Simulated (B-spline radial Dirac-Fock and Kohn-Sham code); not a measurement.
Characteristic X-ray lines: Cf⁵⁺

System: Cf⁵⁺, configuration [Rn] 5f7, inside a Watson sphere of charge -5 and radius 2 Å (a model of the Madelung potential; inside it an electron's potential energy is raised by 36.0 eV).

Calculated with a B-spline atomic structure program, using relaxed Dirac-Fock hole states (ΔSCF) with Breit and QED corrections and a finite nucleus. A line energy is the difference of two single-hole energies; the list is a selection of electric-dipole transitions between resolved j subshells. No correlation.

```tsv
line	energy (eV)	wavelength (Å)
K-P3	134928.0	0.091889
K-P2	134911.4	0.091900
K-O3	134676.3	0.092061
K-O2	134592.5	0.092118
K-N3	133636.6	0.092777
K-N2	133303.4	0.093009
K-M3	129806.9	0.095514
K-M2	128578.8	0.096427
K-L3	115028.4	0.10779
K-L2	109826.5	0.11289
L1-P3	26013.5	0.47662
L1-P2	25996.8	0.47692
L1-O3	25761.7	0.48127
L1-O2	25677.9	0.48284
L2-P1	25057.1	0.49481
L2-O4	24969.5	0.49654
L1-N3	24722.0	0.50151
L2-O1	24686.2	0.50224
L1-N2	24388.8	0.50837
L2-N4	24111.0	0.51422
```
